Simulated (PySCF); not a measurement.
Rn (radon, neutral) across methods

[Rn], closed-shell 1S. All numbers are calculated (PySCF 2.14, a scalar-relativistic core potential, in aug-cc-pwCVDZ-PP with ECP60MDF (6s5p4d1f, 48 functions)).

```csv
method,E (hartree),mean ε 5d (eV),mean ε 6s (eV),mean ε 6p (eV),Σ⟨r²⟩ (bohr²),⟨S²⟩
HSE06,-288.6982,-48.577,-23.408,-8.543,69.83,0.000
r2SCAN,-288.8153,-47.170,-22.414,-8.104,69.64,0.000
BP86,-288.8599,-46.124,-21.873,-7.885,69.91,0.000
PBE,-288.7079,-45.994,-21.731,-7.756,69.98,0.000
TPSS,-288.6009,-46.118,-21.865,-7.846,69.87,0.000
LDA,-288.3644,-45.979,-22.040,-7.927,69.95,0.000
PBE0,-288.7035,-48.953,-23.877,-8.964,69.67,0.000
LC-wPBE,-288.7451,-51.231,-27.307,-11.594,69.30,0.000
```

Task: Estimate the same row for UHF.

Result: E (hartree) = -287.53882; mean ε 5d (eV) = -56.851; mean ε 6s (eV) = -29.172; mean ε 6p (eV) = -11.654; Σ⟨r²⟩ (bohr²) = 70.11; ⟨S²⟩ = 0.000.

Energies and moments cover only the electrons outside the core potential. Spin-orbit coupling, which splits the p, d and f shells strongly at this Z, is absent.
